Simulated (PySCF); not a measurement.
Method: CAM-B3LYP-D3(BJ)/def2-TZVP run with PySCF.

```python
import json, numpy as np
from pyscf import gto, dft
from fastk import lowrank_exchange
atoms = """
B      1.684274    -0.132987    -0.006808
B      0.062454    -0.004007    -0.001123
C     -1.205023     0.757376     0.045573
C     -1.308670    -0.558343    -0.036245
H      2.307488    -0.246582     1.004080
H      2.312125    -0.119454    -1.021097
H     -1.808479     1.648948     0.100905
H     -2.044169    -1.344952    -0.085286
"""
def scf(charge, spin, dm0=None):
    mol = gto.M(atom=atoms, basis='def2-tzvp', ecp={}, charge=charge, spin=spin, verbose=4, max_memory=5040)
    mf = dft.KS(mol, xc='cam-b3lyp').density_fit(auxbasis="def2-universal-jkfit")
    mf.disp = 'd3bj'
    mf.grids.level = 3
    mf.conv_tol = 1e-8
    mf.max_cycle = 60
    mf.kernel(dm0)
    if not mf.converged:
        mf = mf.newton().run(mf.mo_coeff, mf.mo_occ).undo_soscf()
    return mf
mf = scf(0, 0)
lowrank_exchange(mf)  # same exchange matrices as the stock routine, built faster for response steps
e, occ = np.ravel(mf.mo_energy), np.ravel(mf.mo_occ)
ev = 27.211386245988
occupied, empty = np.sort(e[occ > 0]) * ev, np.sort(e[occ == 0]) * ev
print("highest occupied levels (eV):", np.round(occupied[-6:], 3))
print("lowest empty levels (eV):", np.round(empty[:6], 3))
res = dict(converged=bool(mf.converged), energy=mf.e_tot, dispersion=float(mf.get_dispersion()) if mf.do_disp() else 0.0, nlc=bool(mf.do_nlc()), nao=mf.mol.nao, cycles=mf.cycles,
           occupied=occupied[-8:].tolist(), empty=empty[:8].tolist(), dipole=mf.dip_moment().tolist(), s2=float(mf.spin_square()[0]),
           mulliken=mf.mulliken_pop(verbose=3)[1].tolist(), meta_lowdin=mf.mulliken_meta(verbose=3)[1].tolist())
mf.grids = dft.gen_grid.Grids(mf.mol).set(level=1).build()  # coarser grid for the response steps
for singlet, n in ((True, 6), (False, 3)):
    td = mf.TDA(); td.singlet = singlet; td.nstates = n; td.conv_tol = 1e-4; td.kernel(); td.analyze(verbose=3)
    res["singlets" if singlet else "triplets"] = dict(e=(td.e * ev).tolist(), converged=np.ravel(td.converged).tolist(), f=td.oscillator_strength().tolist() if singlet else None)
dm = mf.make_rdm1()
res["vertical"] = []
for charge, spin in [(1, 1)]:
    ion = scf(charge, spin, np.array([dm / 2, dm / 2]) if dm.ndim == 2 else dm.sum(0))
    res["vertical"].append(dict(charge=charge, spin=spin, energy=ion.e_tot, converged=bool(ion.converged), s2=float(ion.spin_square()[0]), homo=float(np.ravel(ion.mo_energy)[np.ravel(ion.mo_occ) > 0].max() * ev)))
json.dump(res, open("result.json", "w"))
```

Output (fastk is a local helper that only speeds up exchange builds; the second block of atomic charges is the meta-Löwdin one):

```
nuclear repulsion = 77.4938738023655
number of shells = 60
number of NR pGTOs = 216
number of NR cGTOs = 148
basis = def2-tzvp
ecp = {}

******** <class 'pyscf.df.df_jk.DFRKS'> ********
method = DFRKS
initial guess = minao
damping factor = 0
level_shift factor = 0
DIIS = <class 'pyscf.scf.diis.CDIIS'>
diis_start_cycle = 1
diis_space = 8
diis_damp = 0
SCF conv_tol = 1e-08
SCF conv_tol_grad = None
SCF max_cycles = 60
direct_scf = False
XC library pyscf.dft.libxc version 7.1.2
    S. Lehtola, C. Steigemann, M. J. T. Oliveira, and M. A. L. Marques,  SoftwareX 7, 1–5 (2018)
XC functionals = cam-b3lyp
    T. Yanai, D. P. Tew, and N. C. Handy,  Chem. Phys. Lett. 393, 51 (2004)
radial grids:
    Treutler-Ahlrichs [JCP 102, 346 (1995); DOI:10.1063/1.469408] (M4) radial grids

becke partition: Becke, JCP 88, 2547 (1988); DOI:10.1063/1.454033
grids dens level: 3
symmetrized grids: False
small_rho_cutoff = 0
Initial guess from minao.
tot grids = 95560
******** <class 'pyscf.df.df.DF'> ********
auxbasis = def2-universal-jkfit
Create RSH-DF object <pyscf.df.df.DF object at 0x99f4e66e990> for omega=0.33
******** <class 'pyscf.df.df.DF'> ********
auxbasis = auxmol.basis = def2-universal-jkfit
Calc dispersion correction with DFTD3.
Parameters: xc=cam-b3lyp, version=d3bj, atm=False
init E= -128.733313965337
  HOMO = -0.315641427405585  LUMO = -0.106191278142653  gap/eV = 5.69943
cycle= 1 E= -128.162747678186  delta_E= 0.571  |g|= 0.275  |ddm|= 2.23
  HOMO = -0.303507722908364  LUMO = -0.00314277417313136  gap/eV = 8.17335
cycle= 2 E= -128.17844405252  delta_E= -0.0157  |g|= 0.176  |ddm|= 0.523
  HOMO = -0.350608919994713  LUMO = -0.0173505474765463  gap/eV = 9.06842
cycle= 3 E= -128.186682095176  delta_E= -0.00824  |g|= 0.0321  |ddm|= 0.175
  HOMO = -0.345177768349402  LUMO = -0.0200932227886064  gap/eV = 8.84600
cycle= 4 E= -128.186968858935  delta_E= -0.000287  |g|= 0.0122  |ddm|= 0.0458
  HOMO = -0.344799919884404  LUMO = -0.0179027608102658  gap/eV = 8.89532
cycle= 5 E= -128.187015968747  delta_E= -4.71e-05  |g|= 0.00211  |ddm|= 0.0111
  HOMO = -0.344991111994473  LUMO = -0.0177246907555677  gap/eV = 8.90537
cycle= 6 E= -128.187017651907  delta_E= -1.68e-06  |g|= 0.000529  |ddm|= 0.00282
  HOMO = -0.344961902140984  LUMO = -0.0178199057644157  gap/eV = 8.90199
cycle= 7 E= -128.187017792378  delta_E= -1.4e-07  |g|= 0.000119  |ddm|= 0.000845
  HOMO = -0.344944631442234  LUMO = -0.0178133903987145  gap/eV = 8.90169
cycle= 8 E= -128.18701780587  delta_E= -1.35e-08  |g|= 2.32e-05  |ddm|= 0.000332
  HOMO = -0.344946399217688  LUMO = -0.0178159841132768  gap/eV = 8.90167
cycle= 9 E= -128.187017806379  delta_E= -5.09e-10  |g|= 8.48e-06  |ddm|= 7.43e-05
  HOMO = -0.344944961245527  LUMO = -0.0178156019895148  gap/eV = 8.90164
Extra cycle  E= -128.187017806389  delta_E= -9.66e-12  |g|= 9.53e-06  |ddm|= 1.59e-05
converged SCF energy = -128.187017806389
highest occupied levels (eV): [-15.801 -12.423 -11.468 -10.533  -9.919  -9.386]
lowest empty levels (eV): [-0.485  0.948  1.696  2.038  2.986  3.163]
Calc dispersion correction with DFTD3.
Parameters: xc=cam-b3lyp, version=d3bj, atm=False
Dipole moment(X, Y, Z, Debye): -1.58261,  0.12447,  0.00654
 ** Mulliken atomic charges  **
charge of    0B =     -0.08977
charge of    1B =     -0.13111
charge of    2C =     -0.06028
charge of    3C =     -0.06009
charge of    4H =      0.01598
charge of    5H =      0.01602
charge of    6H =      0.15462
charge of    7H =      0.15464
 ** Mulliken atomic charges  **
charge of    0B =     -0.08728
charge of    1B =     -0.01911
charge of    2C =     -0.11490
charge of    3C =     -0.11487
charge of    4H =      0.02881
charge of    5H =      0.02881
charge of    6H =      0.13927
charge of    7H =      0.13926
tot grids = 30608

******** <class 'pyscf.tdscf.rks.TDA'> for <class 'pyscf.df.df_jk.DFRKS'> ********
nstates = 6 singlet
deg_eia_thresh = 1.000e-03
wfnsym = None
conv_tol = 0.0001
eigh lindep = 1e-12
eigh level_shift = 0
eigh max_cycle = 100

Excitation energies (eV)
[5.25843798 5.88901478 5.93504627 6.07639419 6.44895318 6.76791129]

** Singlet excitation energies and oscillator strengths **
Excited State   1:      5.25844 eV    235.78 nm  f=0.0005
Excited State   2:      5.88901 eV    210.53 nm  f=0.0024
Excited State   3:      5.93505 eV    208.90 nm  f=0.0000
Excited State   4:      6.07639 eV    204.04 nm  f=0.2189
Excited State   5:      6.44895 eV    192.25 nm  f=0.0000
Excited State   6:      6.76791 eV    183.19 nm  f=0.0000

******** <class 'pyscf.tdscf.rks.TDA'> for <class 'pyscf.df.df_jk.DFRKS'> ********
nstates = 3 triplet
deg_eia_thresh = 1.000e-03
wfnsym = None
conv_tol = 0.0001
eigh lindep = 1e-12
eigh level_shift = 0
eigh max_cycle = 100

Excitation energies (eV)
[4.54856522 4.99793209 5.26249572]

** Triplet excitation energies and oscillator strengths **
Excited State   1:      4.54857 eV    272.58 nm  f=0.0000
Excited State   2:      4.99793 eV    248.07 nm  f=0.0000
Excited State   3:      5.26250 eV    235.60 nm  f=0.0000

nuclear repulsion = 77.4938738023655
number of shells = 60
number of NR pGTOs = 216
number of NR cGTOs = 148
basis = def2-tzvp
ecp = {}

******** <class 'pyscf.df.df_jk.DFUKS'> ********
method = DFUKS
initial guess = minao
damping factor = 0
level_shift factor = 0
DIIS = <class 'pyscf.scf.diis.CDIIS'>
diis_start_cycle = 1
diis_space = 8
diis_damp = 0
SCF conv_tol = 1e-08
SCF conv_tol_grad = None
SCF max_cycles = 60
direct_scf = False
number electrons alpha = 13  beta = 12
XC library pyscf.dft.libxc version 7.1.2
    S. Lehtola, C. Steigemann, M. J. T. Oliveira, and M. A. L. Marques,  SoftwareX 7, 1–5 (2018)
XC functionals = cam-b3lyp
    T. Yanai, D. P. Tew, and N. C. Handy,  Chem. Phys. Lett. 393, 51 (2004)
radial grids:
    Treutler-Ahlrichs [JCP 102, 346 (1995); DOI:10.1063/1.469408] (M4) radial grids

becke partition: Becke, JCP 88, 2547 (1988); DOI:10.1063/1.454033
grids dens level: 3
symmetrized grids: False
small_rho_cutoff = 0
tot grids = 95560
******** <class 'pyscf.df.df.DF'> ********
auxbasis = def2-universal-jkfit
Create RSH-DF object <pyscf.df.df.DF object at 0x99f4e658c50> for omega=0.33
******** <class 'pyscf.df.df.DF'> ********
auxbasis = auxmol.basis = def2-universal-jkfit
Calc dispersion correction with DFTD3.
Parameters: xc=cam-b3lyp, version=d3bj, atm=False
init E= -128.187017806388
  alpha nocc = 13  HOMO = -0.344945743542132  LUMO = -0.0178159206669477
  beta  nocc = 12  HOMO = -0.364504576968886  LUMO = -0.344945743542132

WARN: HOMO -0.344945743542132 >= LUMO -0.344945743542132

cycle= 1 E= -127.75560986788  delta_E= 0.431  |g|= 0.248  |ddm|= 0.412
  alpha nocc = 13  HOMO = -0.603072467078228  LUMO = -0.291570153129058
  beta  nocc = 12  HOMO = -0.602467013798694  LUMO = -0.520051935887356
  HOMO = -0.602467013799  LUMO = -0.520051935887  gap/eV = 2.24263
cycle= 2 E= -127.787745417984  delta_E= -0.0321  |g|= 0.168  |ddm|= 0.385
  alpha nocc = 13  HOMO = -0.598450997129617  LUMO = -0.226638708289607
  beta  nocc = 12  HOMO = -0.598145678035966  LUMO = -0.43554787156474
  HOMO = -0.598145678036  LUMO = -0.435547871565  gap/eV = 4.42451
cycle= 3 E= -127.80308558707  delta_E= -0.0153  |g|= 0.0127  |ddm|= 0.155
  alpha nocc = 13  HOMO = -0.595673873401556  LUMO = -0.218094615802323
  beta  nocc = 12  HOMO = -0.595567823587555  LUMO = -0.424537260177434
  HOMO = -0.595567823588  LUMO = -0.424537260177  gap/eV = 4.65398
cycle= 4 E= -127.803228752846  delta_E= -0.000143  |g|= 0.00383  |ddm|= 0.0304
  alpha nocc = 13  HOMO = -0.596381636365026  LUMO = -0.218365215897859
  beta  nocc = 12  HOMO = -0.596332929011832  LUMO = -0.423840910432308
  HOMO = -0.596332929012  LUMO = -0.423840910432  gap/eV = 4.69375
cycle= 5 E= -127.80324482067  delta_E= -1.61e-05  |g|= 0.00152  |ddm|= 0.00728
  alpha nocc = 13  HOMO = -0.596207300009143  LUMO = -0.218213841561668
  beta  nocc = 12  HOMO = -0.596172898834429  LUMO = -0.423756704597
  HOMO = -0.596172898834  LUMO = -0.423756704597  gap/eV = 4.69168
cycle= 6 E= -127.803246914976  delta_E= -2.09e-06  |g|= 0.000773  |ddm|= 0.00203
  alpha nocc = 13  HOMO = -0.596200862413844  LUMO = -0.218305297876779
  beta  nocc = 12  HOMO = -0.596169377273917  LUMO = -0.423759983079265
  HOMO = -0.596169377274  LUMO = -0.423759983079  gap/eV = 4.69150
cycle= 7 E= -127.80324727014  delta_E= -3.55e-07  |g|= 0.000409  |ddm|= 0.000731
  alpha nocc = 13  HOMO = -0.596234785310211  LUMO = -0.218335037505558
  beta  nocc = 12  HOMO = -0.596203781070443  LUMO = -0.423764634955251
  HOMO = -0.59620378107  LUMO = -0.423764634955  gap/eV = 4.69231
cycle= 8 E= -127.803247375981  delta_E= -1.06e-07  |g|= 0.000106  |ddm|= 0.000356
  alpha nocc = 13  HOMO = -0.596249437032517  LUMO = -0.218319345616669
  beta  nocc = 12  HOMO = -0.596217996214342  LUMO = -0.423764677582838
  HOMO = -0.596217996214  LUMO = -0.423764677583  gap/eV = 4.69269
cycle= 9 E= -127.803247388344  delta_E= -1.24e-08  |g|= 4.08e-05  |ddm|= 0.000158
  alpha nocc = 13  HOMO = -0.596240222862004  LUMO = -0.218324053964654
  beta  nocc = 12  HOMO = -0.596208517148647  LUMO = -0.423764650368685
  HOMO = -0.596208517149  LUMO = -0.423764650369  gap/eV = 4.69244
cycle= 10 E= -127.803247391684  delta_E= -3.34e-09  |g|= 2.01e-05  |ddm|= 6.58e-05
  alpha nocc = 13  HOMO = -0.596242483350827  LUMO = -0.218321994795402
  beta  nocc = 12  HOMO = -0.596210601307743  LUMO = -0.423763388067606
  HOMO = -0.596210601308  LUMO = -0.423763388068  gap/eV = 4.69253
Extra cycle  E= -127.803247393639  delta_E= -1.95e-09  |g|= 1.67e-05  |ddm|= 4.56e-05
converged SCF energy = -127.803247393639  <S^2> = 0.75310824  2S+1 = 2.0031058
```

Cost: around 50 core-seconds (rough).
